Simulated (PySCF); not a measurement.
Isomers of C9H15N.

All values: PBE0/pcSseg-1 (PySCF) at GFN2-xTB geometries, gas phase, one conformer each.

Question: Rank by HOMO energy, lowest first.
A. `[CH3:1][CH2:2][C@@H:3]([C:4]#[N:5])[C@@H:6]1[CH2:7][CH2:8][C@@H:9]1[CH3:10]` with C1–C2–C3–C4 66°, C2–C3–C6–C7 -177°, C3–C6–C7–C8 -138°, C6–C7–C8–C9 14°, C7–C8–C9–C10 104°, C3–C6–C9–C8 136°
B. `[H]/[N:4]=[C:3](\[CH:2]=[CH2:1])[C@@H:5]([CH:6]=[CH2:7])[CH:8]([CH3:9])[CH3:10]` with C1–C2–C3–N4 -31°, C2–C3–C5–C6 102°, C3–C5–C6–C7 -113°, C3–C5–C8–C9 63°
C. `[CH3:1]/[N:2]=[CH:3]/[C@H:4]1[CH2:5][C@H:6]2[CH2:7][C@@H:8]([CH2:9]1)[CH2:10]2` with N2–C3–C4–C5 -124°
D. `[CH3:1][C:2]#[C:3][C:4]1([NH:5][CH:6]([CH3:7])[CH3:8])[CH2:9][CH2:10]1` with C3–C4–N5–C6 53°, C4–N5–C6–C7 70°
E. `[CH3:1][C:2]#[C:3][C@@H:4]1[CH2:5][CH2:6][CH2:7][NH:8][CH2:9][CH2:10]1` with C3–C4–C5–C6 148°, C4–C5–C6–C7 70°, C5–C6–C7–N8 -55°, C6–C7–N8–C9 82°

Answer: A (-8.50 eV), B (-7.16 eV), C (-6.97 eV), D (-6.59 eV), E (-6.37 eV).

Question: Rank by the lowest Hirshfeld charge on any atom, highest value first.
A. `[H]/[N:4]=[C:3](\[CH:2]=[CH2:1])[C@@H:5]([CH:6]=[CH2:7])[CH:8]([CH3:9])[CH3:10]` with C1–C2–C3–N4 -31°, C2–C3–C5–C6 102°, C3–C5–C6–C7 -113°, C3–C5–C8–C9 63°
B. `[CH3:1][CH2:2][C@@H:3]([C:4]#[N:5])[C@@H:6]1[CH2:7][CH2:8][C@@H:9]1[CH3:10]` with C1–C2–C3–C4 66°, C2–C3–C6–C7 -177°, C3–C6–C7–C8 -138°, C6–C7–C8–C9 14°, C7–C8–C9–C10 104°, C3–C6–C9–C8 136°
C. `[CH3:1][C:2]#[C:3][C@@H:4]1[CH2:5][CH2:6][CH2:7][NH:8][CH2:9][CH2:10]1` with C3–C4–C5–C6 148°, C4–C5–C6–C7 70°, C5–C6–C7–N8 -55°, C6–C7–N8–C9 82°
D. `[CH2:1]=[CH:2][C@@H:3]1[CH2:4][C@H:5]([CH:6]2[CH2:7][CH2:8]2)[CH2:9][NH:10]1` with C1–C2–C3–C4 134°, C4–C5–C6–C7 86°, C2–C3–C4–C5 -150°, C3–C4–C5–C6 121°, C5–C6–C7–C8 109°, C4–C5–C9–N10 22°
E. `[CH2:1]=[N:2][C@H:3]1[CH2:4][CH2:5][CH2:6][C:7]12[CH2:8][CH2:9][CH2:10]2` with C1–N2–C3–C4 131°, N2–C3–C4–C5 74°, C3–C4–C5–C6 40°, C4–C5–C6–C7 -23°, C5–C6–C7–C8 126°
F. `[H]/[N:10]=[C:9]1\[C@H:5]([CH2:4][CH2:3][CH2:2][CH3:1])[CH2:6][CH:7]=[CH:8]1` with C1–C2–C3–C4 180°, C2–C3–C4–C5 -179°, C3–C4–C5–C6 -71°

Answer: E (-0.117 e), C (-0.158 e), D (-0.171 e), A (-0.217 e), B (-0.236 e), F (-0.256 e).

Question: Rank by the highest Hirshfeld charge on any atom, lowest value first.
A. `[CH3:1][C:2]#[C:3][C@@H:4]1[CH2:5][CH2:6][CH2:7][NH:8][CH2:9][CH2:10]1` with C3–C4–C5–C6 148°, C4–C5–C6–C7 70°, C5–C6–C7–N8 -55°, C6–C7–N8–C9 82°
B. `[CH:1]1=[N:2][CH2:3][CH2:4][C@H:5]([CH:6]2[CH2:7][CH2:8][CH2:9]2)[CH2:10]1` with C4–C5–C6–C7 63°, C1–N2–C3–C4 -13°, N2–C3–C4–C5 42°, C3–C4–C5–C6 64°, C5–C6–C7–C8 132°
C. `[CH2:1]=[CH:2][C@@H:3]1[CH2:4][C@H:5]([CH:6]2[CH2:7][CH2:8]2)[CH2:9][NH:10]1` with C1–C2–C3–C4 134°, C4–C5–C6–C7 86°, C2–C3–C4–C5 -150°, C3–C4–C5–C6 121°, C5–C6–C7–C8 109°, C4–C5–C9–N10 22°

Answer: B (+0.046 e), C (+0.098 e), A (+0.110 e).

All values together:

| SMILES | μ (D) | HOMO (eV) | LUMO (eV) | lowest IAO charge (e) | highest IAO charge (e) | lowest Hirshfeld charge (e) | highest Hirshfeld charge (e) |
| --- | --- | --- | --- | --- | --- | --- | --- |
| [H]/N=C1/C=CC[C@H]1CCCC | 2.89 | -7.04 | -0.76 | -0.468 (N) | +0.237 (H) | -0.256 (N) | +0.100 (H) |
| [H]/N=C(\C=C)[C@@H](C=C)C(C)C | 1.88 | -7.16 | -1.26 | -0.458 (N) | +0.242 (H) | -0.217 (N) | +0.103 (H) |
| C1=NC[C@@H](C2CCC2)CC1 | 2.03 | -6.56 | 0.28 | -0.303 (C) | +0.150 (H) | -0.164 (N) | +0.048 (H) |
| C=CCC(/C=N\C)=C\CC | 2.57 | -6.61 | -0.70 | -0.413 (C) | +0.154 (H) | -0.159 (N) | +0.047 (H) |
| C/N=C/[C@H]1C[C@H]2C[C@@H](C1)C2 | 1.24 | -6.97 | 0.31 | -0.302 (C) | +0.156 (H) | -0.135 (N) | +0.049 (C/H) |
| CC[C@@H](C#N)[C@@H]1CC[C@@H]1C | 4.18 | -8.50 | 0.74 | -0.422 (C) | +0.158 (H) | -0.236 (N) | +0.091 (C) |
| C=C[C@@H]1C[C@H](C2CC2)CN1 | 1.34 | -6.53 | 0.44 | -0.416 (N) | +0.230 (H) | -0.171 (N) | +0.098 (H) |
| CC#C[C@@H]1CCCNCC1 | 1.10 | -6.37 | 1.30 | -0.433 (C) | +0.245 (H) | -0.158 (N) | +0.110 (H) |
| C/C=C1/[C@@H](/C=N\C)[C@H]1CC | 2.29 | -6.58 | 0.07 | -0.422 (C) | +0.158 (H) | -0.166 (N) | +0.049 (H) |
| CC#CC1(NC(C)C)CC1 | 1.18 | -6.59 | 1.36 | -0.434 (C) | +0.240 (H) | -0.145 (N) | +0.104 (H) |
| C1=NCC[C@H](C2CCC2)C1 | 2.07 | -6.61 | 0.31 | -0.304 (C) | +0.152 (H) | -0.166 (N) | +0.046 (H) |
| C=N[C@H]1CCCC12CCC2 | 1.16 | -7.12 | -0.15 | -0.266 (C) | +0.150 (H) | -0.117 (N) | +0.051 (H) |

Conformers: `[H]/[N:10]=[C:9]1\[C@H:5]([CH2:4][CH2:3][CH2:2][CH3:1])[CH2:6][CH:7]=[CH:8]1` with C1–C2–C3–C4 180°, C2–C3–C4–C5 -179°, C3–C4–C5–C6 -71°; `[H]/[N:4]=[C:3](\[CH:2]=[CH2:1])[C@@H:5]([CH:6]=[CH2:7])[CH:8]([CH3:9])[CH3:10]` with C1–C2–C3–N4 -31°, C2–C3–C5–C6 102°, C3–C5–C6–C7 -113°, C3–C5–C8–C9 63°; `[CH:1]1=[N:2][CH2:3][C@@H:4]([CH:5]2[CH2:6][CH2:7][CH2:8]2)[CH2:9][CH2:10]1` with C3–C4–C5–C6 -72°, C1–N2–C3–C4 -19°, N2–C3–C4–C5 -76°, C4–C5–C6–C7 -132°, C5–C6–C7–C8 12°; `[CH2:1]=[CH:2][CH2:3][C:4](/[CH:5]=[N:6]\[CH3:7])=[CH:8]\[CH2:9][CH3:10]` with C1–C2–C3–C4 115°, C2–C3–C4–C5 -86°, C3–C4–C5–N6 -137°, C4–C8–C9–C10 119°; `[CH3:1]/[N:2]=[CH:3]/[C@H:4]1[CH2:5][C@H:6]2[CH2:7][C@@H:8]([CH2:9]1)[CH2:10]2` with N2–C3–C4–C5 -124°; `[CH3:1][CH2:2][C@@H:3]([C:4]#[N:5])[C@@H:6]1[CH2:7][CH2:8][C@@H:9]1[CH3:10]` with C1–C2–C3–C4 66°, C2–C3–C6–C7 -177°, C3–C6–C7–C8 -138°, C6–C7–C8–C9 14°, C7–C8–C9–C10 104°, C3–C6–C9–C8 136°; `[CH2:1]=[CH:2][C@@H:3]1[CH2:4][C@H:5]([CH:6]2[CH2:7][CH2:8]2)[CH2:9][NH:10]1` with C1–C2–C3–C4 134°, C4–C5–C6–C7 86°, C2–C3–C4–C5 -150°, C3–C4–C5–C6 121°, C5–C6–C7–C8 109°, C4–C5–C9–N10 22°; `[CH3:1][C:2]#[C:3][C@@H:4]1[CH2:5][CH2:6][CH2:7][NH:8][CH2:9][CH2:10]1` with C3–C4–C5–C6 148°, C4–C5–C6–C7 70°, C5–C6–C7–N8 -55°, C6–C7–N8–C9 82°; `[CH3:1]/[CH:2]=[C:3]1/[C@@H:4](/[CH:5]=[N:6]\[CH3:7])[C@H:8]1[CH2:9][CH3:10]` with C3–C4–C5–N6 -151°, C4–C8–C9–C10 -72°; `[CH3:1][C:2]#[C:3][C:4]1([NH:5][CH:6]([CH3:7])[CH3:8])[CH2:9][CH2:10]1` with C3–C4–N5–C6 53°, C4–N5–C6–C7 70°; `[CH:1]1=[N:2][CH2:3][CH2:4][C@H:5]([CH:6]2[CH2:7][CH2:8][CH2:9]2)[CH2:10]1` with C4–C5–C6–C7 63°, C1–N2–C3–C4 -13°, N2–C3–C4–C5 42°, C3–C4–C5–C6 64°, C5–C6–C7–C8 132°; `[CH2:1]=[N:2][C@H:3]1[CH2:4][CH2:5][CH2:6][C:7]12[CH2:8][CH2:9][CH2:10]2` with C1–N2–C3–C4 131°, N2–C3–C4–C5 74°, C3–C4–C5–C6 40°, C4–C5–C6–C7 -23°, C5–C6–C7–C8 126°.

Cost: 11 timed runs behind this (PBE0/pcSseg-1 NMR shielding; inputs of 25 atoms) took 51 s to 5.4 min of wall time each (median 66 s), on one thread of various AMD EPYC and Intel Xeon processors (where recorded). Some hosts were shared, so the times are rough.
